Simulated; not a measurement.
Reactions of C2H9BO2Si (`CCB(O)O[SiH3]`).

Program: an electronic-structure code. Geometries: PBE0-D4/def2-TZVP. ΔE: electronic, gas phase. CBS: MP2 limit from def2 TZ/QZ plus the TZ coupled-cluster correction, frozen cores. This one scheme is used for every species. Double bonds are as drawn, so ΔE can hold a change between cis and trans. Functionals use def2-TZVPP. B3LYP here is the variant with VWN-RPA as its local correlation; programs differ in this. For Ge outer-core shells are correlated without core-valence functions, which leaves a few kJ/mol of doubt a bond. Scalar relativity is left out up to krypton. One conformer a species, not always the lowest.

```csv
reaction,B3LYP-D4 (kJ/mol),r2SCAN-D4 (kJ/mol),HF/CBS(def2) (kJ/mol),CCSD(T)/CBS(def2) (kJ/mol)
`CCB(O)O[SiH3]` + NH₃ → `NB(O)O[SiH3]` + `CC`,-94,-93,-109,-88
`CCB(O)O[SiH3]` + `FC#[C][GeH3]` → `FC#[C][GeH2][SiH3]` + `CCB(O)O`,71,65,97,70
`CCB(O)O[SiH3]` + `FC(F)[SiH3]` → `FC(F)[SiH2][SiH3]` + `CCB(O)O`,84,75,111,84
`CCB(O)O[SiH3]` + `N=C(N)O` → `N/C(O)=N\[SiH3]` + `CCB(O)O`,20,16,31,22
`CCB(O)O[SiH3]` + `[CH3][GeH]([F])[Cl]` → `[CH3][Ge]([F])([SiH3])[Cl]` + `CCB(O)O`,67,64,99,70
`CCB(O)O[SiH3]` + `[BH2][GeH2][CH3]` → `[BH2][GeH2][CH2][SiH3]` + `CCB(O)O`,88,83,107,83
`CCB(O)O[SiH3]` + `N=CCl` → `[SiH3]/N=C/Cl` + `CCB(O)O`,40,37,51,43
```

Largest T1 diagnostic: 0.013, for `N/C(O)=N\[SiH3]`.

Wall-clock times of runs on species here: PBE0-D4/def2-TZVP vibrational analysis (13 runs), 7.5 s to 9.3 min each. They ran on 2 to 4 threads of various AMD EPYC, Arm Neoverse and Intel Xeon processors (where recorded), plus one NVIDIA H100 GPU for one of the runs. Some shared hosts and GPUs; development build.
